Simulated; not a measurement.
Numerical settings for the plutonium ion Pu3+, [Rn] 5f5. Method: Dirac Kohn-Sham, PBE, spin-unpolarised, spherical densities, point nucleus; open shells are shared between the two j in proportion to 2j + 1; computed with a radial shooting solver on a logarithmic mesh with Libxc functionals. The defaults (mesh step 0.008 in ln r, mesh end at 40 bohr or more with all orbitals vanishing there, Anderson mixing 0.5 over 9 steps, residual threshold near 1e-9 with the energy settled to 1e-9 hartree or 1e-11 of itself, here a cap of 60 iterations) give E = -29690.565 hartree and 5f7/2 at -27.621 eV in 15 iterations. Times are rough (one thread of a shared host). Changes against that run (0 stands for a change within the tolerance of the run):

setting	iterations	converged	E (mhartree)	e(5f7/2) (meV)	CPU (s)
mesh step in ln r 0.003	15	yes	0	0	0.42
mesh step in ln r 0.03	15	yes	+0.0238	-0.00385	0.05
mesh step in ln r 0.12	4	no	diverged	-	0.01
residual threshold 1e-16	60	no	0	0	0.34
residual threshold 1e-05	11	yes	0	+0.625	0.14
mixing 2.5	17	yes	0	0	0.18
linear mixing, mixing 0.2	60	no	0	-0.0118	0.5
linear mixing, mixing 0.05	60	no	+2.47	-515	0.61
mixing history 3	17	yes	0	0	0.17
iteration cap 8	8	no	+0.00153	-20.8	0.1

No run marked as converged misses the energy by more than 1 mhartree. A mesh that ends early acts as a hard wall.

Hardware used for the timed runs behind this: one thread of Intel Xeon 6975P-C. The machines were shared with other jobs.
